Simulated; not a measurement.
Calculated with an electronic-structure code (gas phase, PBE0-D4/def2-TZVP geometries, no zero-point term in ΔE). CCSD(T)/CBS adds triple-zeta CCSD(T) − MP2 to the extrapolated MP2 energy (def2 sets, frozen cores). DFT in def2-TZVPP. B3LYP here is the variant with VWN-RPA as its local correlation; programs differ in this. One conformer a species, not always the lowest.

`C[SiH2]C=C(F)F` + `FC[SiH2]F` → `C[SiH2]C[SiH2]F` + `FC=C(F)F`  (formal exchange of groups at the Si–C bond)

```json
{"level": "B3LYP-D4", "ΔE (eV)": "0.01"}
{"level": "ωB97M-V", "ΔE (eV)": "0.00"}
{"level": "B3LYP", "ΔE (eV)": "0.06"}
{"level": "MP2/def2-TZVPP", "ΔE (eV)": "0.02"}
{"level": "SCS-MP2/def2-TZVPP", "ΔE (eV)": "0.04"}
{"level": "CCSD/def2-TZVPP", "ΔE (eV)": "0.01"}
{"level": "CCSD(T)/def2-TZVPP", "ΔE (eV)": "0.00"}
{"level": "CCSD/CBS(def2)", "ΔE (eV)": "0.01"}
```

Task: What does CCSD(T)/CBS give? (An estimate is asked.)

Result: the program gave: +0.01 eV. The listed levels differ from it by 0.00, -0.01, 0.05, 0.01, 0.03, 0.00, -0.01, 0.00 eV.

Largest T1 diagnostic among the species: 0.013.

In def2-TZVPP, CCSD(T) changes the Hartree–Fock value by −0.09 eV (the triples alone add −0.01 eV) and MP2 changes it by −0.08 eV. The D4 term adds −0.05 eV with B3LYP and −0.03 eV with PBE0; it sums over pairs of atoms, weighted by their polarisabilities, and B3LYP, whose exchange is more repulsive, gets the larger term.

CCSD(T)/CBS has its own doubt, a few kJ/mol and more with outer-core shells, so smaller differences from it don't rank the levels.

Wall-clock times of runs on species here (6 to 14 atoms): PBE0-D4/def2-TZVPP single point (4 runs), 1.4 to 6 s each on 2 to 4 threads; B97M-V/def2-TZVPP single point (2 runs), 3.8 to 9.5 s each on 2 threads; PBE0-D4/def2-TZVP relaxation (4 runs), 12 to 58 s each on 2 to 4 threads; CCSD(T)/def2-TZVPP single point (4 runs), 37 s to 15 min each on 2 to 4 threads. They ran on Arm Neoverse N1 or Arm Neoverse V1 (where recorded). Some hosts were shared, so the times are rough. The program was a development build.
